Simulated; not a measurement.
Program: an electronic-structure code. Geometries: PBE0-D4/def2-TZVP. ΔE: electronic, gas phase. CCSD(T)/CBS is the MP2 limit (def2-TZVPP, def2-QZVPP) plus CCSD(T) − MP2 in def2-TZVPP, frozen cores. DFT in def2-TZVPP. def2 core potentials past Kr. For Mo outer-core shells are correlated without core-valence functions, which leaves a few kJ/mol of doubt a bond. Scalar relativity is left out up to krypton. One conformer a species, not always the lowest.

Reaction (redistribution): `C[S][Zn][NH2]` + `[S]=[Mo](=[S])([Cl])[Cl]` → `C[S][Zn][Cl]` + `[NH2][Mo](=[S])(=[S])[Cl]`

`C[S][Zn][NH2]`:

```xyz
9

C     1.716   -0.406   -1.071
S     1.308    1.085   -0.102
Zn   -0.657    0.628    0.653
N    -2.307    0.145    1.235
H     2.710   -0.240   -1.487
H     1.019   -0.556   -1.894
H     1.748   -1.298   -0.447
H    -3.103    0.662    0.892
H    -2.434   -0.020    2.223
```

`[S]=[Mo](=[S])([Cl])[Cl]`:

Z-matrix (Å, degrees):
```
Mo
S 1 2.084
Cl 1 2.230 2 109.0
Cl 1 2.230 2 109.0 3 123.7
S 1 2.084 2 107.8 3 -118.1
```

`C[S][Zn][Cl]`:

Cartesian coordinates in Å:
```
C 0.016 0.959 0.724
S -1.214 -0.357 0.430
Zn -0.238 -1.564 -1.058
Cl 0.702 -2.753 -2.511
H 0.951 0.559 1.113
H -0.422 1.613 1.477
H 0.205 1.544 -0.175
```

`[NH2][Mo](=[S])(=[S])[Cl]`:

Z-matrix (Å, degrees):
```
Mo
S 1 2.095
S 1 2.095 2 110.7
N 1 1.898 2 108.2 3 -118.3
Cl 1 2.254 2 109.8 3 121.4
H 4 1.010 1 123.5 2 -24.4
H 4 1.010 1 123.5 2 144.4
```

```
             level  ΔE (kcal/mol)
       LDA (SPW92)          -15.7
            PBE-D4          -16.1
         revPBE-D4          -16.6
      CAM-B3LYP-D4          -19.0
           r2SCANh          -18.3
RPA@PBE/def2-TZVPP          -15.9
     HF/def2-TZVPP          -25.6
      HF/CBS(def2)          -25.5
```

Q: What does CCSD(T)/CBS give? (Estimate.)

A: The calculation gave: -18.0 kcal/mol. The listed levels differ from it by 2.3, 1.9, 1.4, -1.0, -0.3, 2.1, -7.6, -7.5 kcal/mol.

Largest T1 diagnostic among the species: 0.024, so the coupled-cluster value is less sure than usual.

From r2SCAN to r2SCAN0 (25 % exact exchange), in def2-TZVPP and without D4, ΔE moves by −1.9 kcal/mol. At CCSD(T), def2-SVP lies −3.6 kcal/mol from the extrapolated value and def2-TZVPP +0.7 kcal/mol.

CCSD(T)/CBS has its own doubt, a few kJ/mol and more with outer-core shells, so smaller differences from it don't rank the levels.

Wall-clock times of runs on species here (5 to 9 atoms): revPBE-D4/def2-TZVPP single point (4 runs), 1.1 to 3.2 s each; PBE0-D4/def2-TZVPP single point (4 runs), 2 to 5.5 s each; B3LYP-D4/def2-TZVPP single point (4 runs), 2.7 to 8 s each; CCSD(T)/def2-SVP single point (2 runs), 13 to 14 s each; MP2/def2-QZVPP single point (2 runs), 31 to 50 s each; CCSD(T)/def2-TZVPP single point (2 runs), 78 s to 5.2 min each. They ran on 4 threads of various AMD EPYC, Arm Neoverse and Intel Xeon processors. The hosts were shared, so the times are rough. The program was a development build.
